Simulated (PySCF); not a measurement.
**Telling isomers of C₇H₁₀OSi apart by NMR**

Calculated, not measured (PySCF): PBE0-D3(BJ)/def2-SVP geometry, σ from GIAO-PBE0/pcSseg-1. In vacuum, rapidly exchanging positions averaged, non-relativistic, single conformer.

Scale: ¹H and ¹³C vs TMS (reference shieldings calculated alike). Where no couplings were computed, multiplicities follow the n + 1 count of equivalent neighbours, and m marks all less simple cases (inequivalent or close neighbours, rings, F or P nearby). Shifts are as computed. Against solution values, carbons near 30 ppm lie about +2 ppm off and those near 130 ppm about +5 ppm. Of 1211 compounds with measured shifts, 218 miss one by over three times the rms of a fit or turn the order of signals round; such compounds aren't used in these exercises.

(1) Tabulate the signals of `C#C[SiH2]O/C=C/CC=C`, `C=C1C=C/C1=C(\C)O[SiH3]`, `c1coc([C@@H]2CC[SiH2]2)c1` and their relative energies.

(2) What is the quickest way to tell C#C[SiH2]O/C=C/CC=C from c1coc([C@@H]2CC[SiH2]2)c1?

(3) What is the quickest way to tell C#C[SiH2]O/C=C/CC=C from C=C1C=C/C1=C(\C)O[SiH3]?

(4) What is the quickest way to tell C=C1C=C/C1=C(\C)O[SiH3] from c1coc([C@@H]2CC[SiH2]2)c1?

Answers

(1) 
```tsv
SMILES	carbon types	δC	δH	E rel. (kcal/mol)
C#C[SiH2]O/C=C/CC=C	1×C 4×CH 2×CH2	151.5, 148.6, 122.1, 113.3, 106.0, 84.9, 37.8	6.44 (d, 1H), 5.80 (m, 1H), 5.35 (m, 1H), 5.22 (m, 1H), 4.91 (m, 1H), 4.89 (d, 2H), 2.64 (m, 2H), 2.51 (t, 1H)	30.8
C=C1C=C/C1=C(\C)O[SiH3]	3×C 2×CH 1×CH2 1×CH3	154.3, 150.1, 144.9, 139.7, 129.5, 105.1, 18.4	6.95 (d, 1H), 6.57 (d, 1H), 5.28 (br s, 1H), 5.00 (s, 3H), 4.97 (br s, 1H), 1.95 (s, 3H)	25.2
c1coc([C@@H]2CC[SiH2]2)c1	1×C 4×CH 2×CH2	159.4, 144.6, 116.0, 109.0, 31.4, 28.1, 6.2	7.31 (m, 1H), 6.33 (m, 1H), 6.01 (m, 1H), 4.98 (m, 1H), 4.95 (m, 1H), 2.76 (m, 1H), 2.72 (m, 1H), 2.57 (m, 1H), 1.15 (m, 1H), 1.00 (m, 1H)	0.0
```

Energies are electronic energies at PBE0/pcSseg-1 on these geometries, without zero-point or thermal terms, each for the one conformer computed, which needn't be the lowest.

(2) Both give the same number of carbon signals, with the same numbers of each carbon type, so the positions decide. The first has a terminal =CH2 carbon at 122.1 ppm, the second a substituted aromatic carbon next to the ring oxygen (C) at 159.4 ppm. Their most deshielded carbons lie at 151.5 and 159.4 ppm. In the proton spectra the most deshielded non-exchanging signals are 6.44 (d, 1H) and 7.31 (m, 1H).

(3) Both give the same number of carbon signals, but DEPT or the intensities differ. The first has an allylic sp3 CH2 at 37.8 ppm, the second a fully substituted alkene carbon (C) at 154.3 ppm. Their most deshielded carbons lie at 151.5 and 154.3 ppm. In the proton spectra the most deshielded non-exchanging signals are 6.44 (d, 1H) and 6.95 (d, 1H).

(4) Both give the same number of carbon signals, but DEPT or the intensities differ. The first has a terminal =CH2 carbon at 105.1 ppm, the second an sp3 CH2 in a ring at 31.4 ppm. Their most deshielded carbons lie at 154.3 and 159.4 ppm.

Timing: 3 timed runs behind this (PBE0/pcSseg-1 NMR shielding; inputs of 19 atoms) took 69 s to 1.9 min of wall time each, on one thread of various AMD EPYC, Arm Neoverse and Intel Xeon processors. The hosts were shared, so the times are rough.
